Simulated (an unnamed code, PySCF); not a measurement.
System: BrCl, charge 0, multiplicity 3. 
Geometry from a B3LYP-D3(BJ)/def2-TZVP (unnamed code) optimisation:
```
Cl
Br 1 2.5547
```
Charge 0, spin multiplicity 3.

Dipole moments at this geometry, in debye (magnitudes). The program doubts the CCSD(T) state (other_roots).

```
level               program  dipole (D)
------------------  -------  ----------
BP86/def2-TZVPD       PySCF        0.73
M06-L/def2-TZVPD      PySCF        1.23
B97M-V/def2-TZVPD   unnamed        1.16
PBE0/def2-TZVPD     unnamed        1.02
BHLYP/def2-TZVPD    unnamed        1.80
r2SCAN0/def2-TZVPD  unnamed        1.21
PW6B95/def2-TZVPD     PySCF        0.97
M06-2X/def2-TZVPD     PySCF        2.02
CCSD(T)/def2-SVPD   unnamed        0.93
```
